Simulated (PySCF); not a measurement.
C₂H₁₀Al₂, singlet, geometry from GFN2-xTB (such geometries of metal compounds can be far from the true shape); PySCF with BLYP/6-31G.

The PySCF input:
```python
from pyscf import gto, scf, dft

mol = gto.Mole()
mol.atom = '''
    Al    1.28736537   -0.01642584    0.22825477
    Al   -1.29083694    0.01525372    0.20781473
    C     0.02296813    1.65687461   -0.32912975
    H     0.89539828    2.29703449   -0.10511443
    H    -0.83691170    2.31832018   -0.11884823
    H     0.03035899    1.54625732   -1.43281829
    H     1.69750573   -0.02562045    1.72313156
    H     2.40877121   -0.02718069   -0.84858799
    C    -0.01765425   -1.65508046   -0.33835543
    H    -0.89351296   -2.29639794   -0.13170284
    H     0.83879701   -2.31768363   -0.11796905
    H    -0.00747711   -1.53853160   -1.44141118
    H    -1.72472561    0.01643009    1.69600003
    H    -2.39495672    0.03184494   -0.88667205
'''
mol.basis = '6-31g'
mol.verbose = 4
mol.build()

mf = dft.RKS(mol)
mf.xc = 'blyp'
mf.diis = False
mf.max_cycle = 100
mf.kernel()
```

**Question.** What does PySCF print? Leave out banner, timings and long lists.

**Answer.** 
```
PySCF version 2.14.0

[INPUT] verbose = 4
[INPUT] num. atoms = 14
[INPUT] num. electrons = 48
[INPUT] charge = 0
[INPUT] spin (= nelec alpha-beta = 2S) = 0
[INPUT] symmetry False subgroup None
[INPUT] Mole.unit = angstrom
[INPUT] Symbol           X                Y                Z      unit          X                Y                Z       unit  Magmom
[...]
nuclear repulsion = 210.896521607881
number of shells = 44
number of NR pGTOs = 176
number of NR cGTOs = 64
basis = 6-31g
ecp = {}

******** <class 'pyscf.dft.rks.RKS'> ********
method = RKS
initial guess = minao
damping factor = 0
level_shift factor = 0
DIIS disabled
SCF conv_tol = 1e-09
SCF conv_tol_grad = None
SCF max_cycles = 100
direct_scf = True
direct_scf_tol = 1e-13
XC library pyscf.dft.libxc version 7.1.2
    S. Lehtola, C. Steigemann, M. J. T. Oliveira, and M. A. L. Marques,  SoftwareX 7, 1–5 (2018)
XC functionals = blyp
    A. D. Becke,  Phys. Rev. A 38, 3098 (1988)
    C. Lee, W. Yang, and R. G. Parr,  Phys. Rev. B 37, 785 (1988)
    B. Miehlich, A. Savin, H. Stoll, and H. Preuss,  Chem. Phys. Lett. 157, 200 (1989)
radial grids:
    Treutler-Ahlrichs [JCP 102, 346 (1995); DOI:10.1063/1.469408] (M4) radial grids

becke partition: Becke, JCP 88, 2547 (1988); DOI:10.1063/1.454033
pruning grids: <function nwchem_prune>
grids dens level: 3
symmetrized grids: False
atomic radii adjust function: <function treutler_atomic_radii_adjust>
small_rho_cutoff = 0
Set gradient conv threshold to 3.16228e-05
Initial guess from minao.
tot grids = 164680
init E= -566.734541212945
[...]
cycle= 1 E= -566.7988291071  delta_E= -0.0643  |g|= 0.587  |ddm|= 2.98
[...]
cycle= 2 E= -566.690295826367  delta_E= 0.109  |g|= 0.837  |ddm|= 1.31
[...]
cycle= 3 E= -566.344708673025  delta_E= 0.346  |g|= 1.46  |ddm|= 1.88
[...]
cycle= 4 E= -565.457997473055  delta_E= 0.887  |g|= 2.01  |ddm|= 3.47
[...]
cycle= 5 E= -563.21515667759  delta_E= 2.24  |g|= 3.56  |ddm|=  4.9
[...]
cycle= 6 E= -556.934801868807  delta_E= 6.28  |g|= 3.85  |ddm|= 33.4
[...]
cycle= 7 E= -550.579743757546  delta_E= 6.36  |g|= 5.18  |ddm|= 33.9
[...]
cycle= 8 E= -539.602474116805  delta_E=   11  |g|= 3.17  |ddm|=  117
[...]
cycle= 9 E= -545.150424263606  delta_E= -5.55  |g|= 5.32  |ddm|=  117
[...]
cycle= 10 E= -540.06597721354  delta_E= 5.08  |g|= 3.16  |ddm|=  108
[...]
cycle= 11 E= -544.098726893532  delta_E= -4.03  |g|= 5.28  |ddm|=  107

WARN: HOMO -0.0623350211063173 == LUMO -0.0620178288090682

cycle= 12 E= -541.022271333667  delta_E= 3.08  |g|= 3.04  |ddm|= 24.4
[...]
cycle= 13 E= -544.050694631944  delta_E= -3.03  |g|= 5.38  |ddm|= 24.4
[...]
cycle= 14 E= -540.826500144976  delta_E= 3.22  |g|= 3.06  |ddm|= 28.3
[...]
cycle= 15 E= -543.398021310401  delta_E= -2.57  |g|= 5.53  |ddm|= 28.6
[...]
cycle= 16 E= -540.878229689812  delta_E= 2.52  |g|= 3.11  |ddm|= 34.7
[...]
cycle= 17 E= -543.415752032948  delta_E= -2.54  |g|= 5.54  |ddm|= 34.7
[...]
cycle= 18 E= -540.882775438094  delta_E= 2.53  |g|= 3.11  |ddm|= 34.8
[...]
cycle= 19 E= -543.414270506379  delta_E= -2.53  |g|= 5.55  |ddm|= 34.8
[...]
cycle= 20 E= -540.88309161502  delta_E= 2.53  |g|= 3.11  |ddm|= 34.8
[...]
cycle= 21 E= -543.414158530802  delta_E= -2.53  |g|= 5.55  |ddm|= 34.8
[...]
cycle= 22 E= -540.883121397577  delta_E= 2.53  |g|= 3.11  |ddm|= 34.8
[...]
cycle= 23 E= -543.41414880515  delta_E= -2.53  |g|= 5.55  |ddm|= 34.8
[...]
cycle= 24 E= -540.883124142922  delta_E= 2.53  |g|= 3.11  |ddm|= 34.8
[...]
cycle= 25 E= -543.414147990606  delta_E= -2.53  |g|= 5.55  |ddm|= 34.8
[...]
cycle= 26 E= -540.883124402376  delta_E= 2.53  |g|= 3.11  |ddm|= 34.8
[...]
cycle= 27 E= -543.414147921674  delta_E= -2.53  |g|= 5.55  |ddm|= 34.8
[...]
cycle= 28 E= -540.883124426859  delta_E= 2.53  |g|= 3.11  |ddm|= 34.8
[...]
cycle= 29 E= -543.414147915776  delta_E= -2.53  |g|= 5.55  |ddm|= 34.8
[...]
cycle= 30 E= -540.883124429175  delta_E= 2.53  |g|= 3.11  |ddm|= 34.8
[...]
cycle= 31 E= -543.414147915261  delta_E= -2.53  |g|= 5.55  |ddm|= 34.8
[...]
cycle= 32 E= -540.883124429392  delta_E= 2.53  |g|= 3.11  |ddm|= 34.8
[...]
cycle= 33 E= -543.414147915222  delta_E= -2.53  |g|= 5.55  |ddm|= 34.8
[...]
cycle= 34 E= -540.883124429411  delta_E= 2.53  |g|= 3.11  |ddm|= 34.8
[...]
cycle= 35 E= -543.414147915214  delta_E= -2.53  |g|= 5.55  |ddm|= 34.8
[...]
cycle= 36 E= -540.883124429415  delta_E= 2.53  |g|= 3.11  |ddm|= 34.8
[...]
cycle= 37 E= -543.414147915217  delta_E= -2.53  |g|= 5.55  |ddm|= 34.8
[...]
cycle= 38 E= -540.88312442942  delta_E= 2.53  |g|= 3.11  |ddm|= 34.8
[...]
cycle= 39 E= -543.414147915215  delta_E= -2.53  |g|= 5.55  |ddm|= 34.8
[...]
cycle= 40 E= -540.883124429415  delta_E= 2.53  |g|= 3.11  |ddm|= 34.8
[...]
cycle= 41 E= -543.414147915216  delta_E= -2.53  |g|= 5.55  |ddm|= 34.8
[...]
cycle= 42 E= -540.883124429414  delta_E= 2.53  |g|= 3.11  |ddm|= 34.8
[...]
cycle= 43 E= -543.414147915215  delta_E= -2.53  |g|= 5.55  |ddm|= 34.8
[...]
cycle= 44 E= -540.883124429415  delta_E= 2.53  |g|= 3.11  |ddm|= 34.8
[...]
cycle= 45 E= -543.414147915215  delta_E= -2.53  |g|= 5.55  |ddm|= 34.8
[...]
cycle= 46 E= -540.883124429413  delta_E= 2.53  |g|= 3.11  |ddm|= 34.8
[...]
cycle= 47 E= -543.414147915214  delta_E= -2.53  |g|= 5.55  |ddm|= 34.8
[...]
cycle= 48 E= -540.883124429416  delta_E= 2.53  |g|= 3.11  |ddm|= 34.8
[...]
cycle= 49 E= -543.414147915216  delta_E= -2.53  |g|= 5.55  |ddm|= 34.8
[...]
cycle= 50 E= -540.883124429416  delta_E= 2.53  |g|= 3.11  |ddm|= 34.8
[...]
cycle= 51 E= -543.414147915215  delta_E= -2.53  |g|= 5.55  |ddm|= 34.8
[...]
cycle= 52 E= -540.883124429416  delta_E= 2.53  |g|= 3.11  |ddm|= 34.8
[...]
cycle= 53 E= -543.414147915216  delta_E= -2.53  |g|= 5.55  |ddm|= 34.8
[...]
cycle= 54 E= -540.883124429416  delta_E= 2.53  |g|= 3.11  |ddm|= 34.8
[...]
cycle= 55 E= -543.414147915214  delta_E= -2.53  |g|= 5.55  |ddm|= 34.8
[...]
cycle= 56 E= -540.883124429415  delta_E= 2.53  |g|= 3.11  |ddm|= 34.8
[...]
cycle= 57 E= -543.414147915215  delta_E= -2.53  |g|= 5.55  |ddm|= 34.8
[...]
cycle= 58 E= -540.883124429413  delta_E= 2.53  |g|= 3.11  |ddm|= 34.8
[...]
cycle= 59 E= -543.414147915215  delta_E= -2.53  |g|= 5.55  |ddm|= 34.8
[...]
cycle= 60 E= -540.883124429412  delta_E= 2.53  |g|= 3.11  |ddm|= 34.8
[...]
cycle= 61 E= -543.414147915215  delta_E= -2.53  |g|= 5.55  |ddm|= 34.8
[...]
cycle= 62 E= -540.883124429415  delta_E= 2.53  |g|= 3.11  |ddm|= 34.8
[...]
cycle= 63 E= -543.414147915216  delta_E= -2.53  |g|= 5.55  |ddm|= 34.8
[...]
cycle= 64 E= -540.883124429415  delta_E= 2.53  |g|= 3.11  |ddm|= 34.8
[...]
cycle= 65 E= -543.414147915215  delta_E= -2.53  |g|= 5.55  |ddm|= 34.8
[...]
cycle= 66 E= -540.883124429413  delta_E= 2.53  |g|= 3.11  |ddm|= 34.8
[...]
cycle= 67 E= -543.414147915216  delta_E= -2.53  |g|= 5.55  |ddm|= 34.8
[...]
cycle= 68 E= -540.883124429416  delta_E= 2.53  |g|= 3.11  |ddm|= 34.8
[...]
cycle= 69 E= -543.414147915217  delta_E= -2.53  |g|= 5.55  |ddm|= 34.8
[...]
cycle= 70 E= -540.883124429412  delta_E= 2.53  |g|= 3.11  |ddm|= 34.8
[...]
cycle= 71 E= -543.414147915216  delta_E= -2.53  |g|= 5.55  |ddm|= 34.8
[...]
cycle= 72 E= -540.883124429414  delta_E= 2.53  |g|= 3.11  |ddm|= 34.8
[...]
cycle= 73 E= -543.414147915215  delta_E= -2.53  |g|= 5.55  |ddm|= 34.8
[...]
cycle= 74 E= -540.883124429413  delta_E= 2.53  |g|= 3.11  |ddm|= 34.8
[...]
cycle= 75 E= -543.414147915215  delta_E= -2.53  |g|= 5.55  |ddm|= 34.8
[...]
cycle= 76 E= -540.883124429414  delta_E= 2.53  |g|= 3.11  |ddm|= 34.8
[...]
cycle= 77 E= -543.414147915219  delta_E= -2.53  |g|= 5.55  |ddm|= 34.8
[...]
cycle= 78 E= -540.883124429417  delta_E= 2.53  |g|= 3.11  |ddm|= 34.8
[...]
cycle= 79 E= -543.414147915216  delta_E= -2.53  |g|= 5.55  |ddm|= 34.8
[...]
cycle= 80 E= -540.883124429416  delta_E= 2.53  |g|= 3.11  |ddm|= 34.8
[...]
cycle= 81 E= -543.414147915212  delta_E= -2.53  |g|= 5.55  |ddm|= 34.8
[...]
cycle= 82 E= -540.883124429414  delta_E= 2.53  |g|= 3.11  |ddm|= 34.8
[...]
cycle= 83 E= -543.414147915217  delta_E= -2.53  |g|= 5.55  |ddm|= 34.8
[...]
cycle= 84 E= -540.883124429414  delta_E= 2.53  |g|= 3.11  |ddm|= 34.8
[...]
cycle= 85 E= -543.414147915217  delta_E= -2.53  |g|= 5.55  |ddm|= 34.8
[...]
cycle= 86 E= -540.883124429415  delta_E= 2.53  |g|= 3.11  |ddm|= 34.8
[...]
cycle= 87 E= -543.414147915214  delta_E= -2.53  |g|= 5.55  |ddm|= 34.8
[...]
cycle= 88 E= -540.883124429416  delta_E= 2.53  |g|= 3.11  |ddm|= 34.8
[...]
cycle= 89 E= -543.414147915214  delta_E= -2.53  |g|= 5.55  |ddm|= 34.8
[...]
cycle= 90 E= -540.883124429414  delta_E= 2.53  |g|= 3.11  |ddm|= 34.8
[...]
cycle= 91 E= -543.414147915215  delta_E= -2.53  |g|= 5.55  |ddm|= 34.8
[...]
cycle= 92 E= -540.883124429412  delta_E= 2.53  |g|= 3.11  |ddm|= 34.8
[...]
cycle= 93 E= -543.414147915217  delta_E= -2.53  |g|= 5.55  |ddm|= 34.8
[...]
cycle= 94 E= -540.883124429413  delta_E= 2.53  |g|= 3.11  |ddm|= 34.8
[...]
cycle= 95 E= -543.414147915217  delta_E= -2.53  |g|= 5.55  |ddm|= 34.8
[...]
cycle= 96 E= -540.883124429417  delta_E= 2.53  |g|= 3.11  |ddm|= 34.8
[...]
cycle= 97 E= -543.414147915217  delta_E= -2.53  |g|= 5.55  |ddm|= 34.8
[...]
cycle= 98 E= -540.883124429414  delta_E= 2.53  |g|= 3.11  |ddm|= 34.8
[...]
cycle= 99 E= -543.414147915216  delta_E= -2.53  |g|= 5.55  |ddm|= 34.8
[...]
cycle= 100 E= -540.883124429414  delta_E= 2.53  |g|= 3.11  |ddm|= 34.8
SCF not converged.
SCF energy = -540.883124429414
```

Convergence was not reached.
